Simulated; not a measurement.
Q: The mean radii <r> (bohr) of the occupied orbitals of an atom or ion are listed with their occupations. Calculated with a radial shooting solver on a logarithmic mesh with Libxc functionals: scalar-relativistic Kohn-Sham, PBE, spin-unpolarised, spherical densities, point nucleus.

orbital  occ.      <r>
1s          2  0.01157
2s          2  0.04856
2p          6  0.04692
3s          2   0.1258
3p          6   0.1329
3d         10   0.1216
4s          2   0.2696
4p          6   0.2957
4d         10   0.3053
4f         14   0.2938
5s          2   0.5409
5p          6   0.6122
5d         10   0.6909
6s          2    1.071
5f          5   0.8318
6p          6    1.244

Name the element and its charge.

A: Z = 102, nobelium, charge +11: No11+ in [Rn] 5f5. The 1s radius gives Z: for a bare nucleus <r> = (2 gamma + 1)/(2Z) with gamma = sqrt(1 - (Z/c)^2), 0.01145 bohr for Z = 102, and screening makes it slightly larger (0.01157 here). The occupations add up to 91, and the charge is Z minus that.

Time and hardware: the calculation behind this took 0.19 s on one thread (processor not recorded).
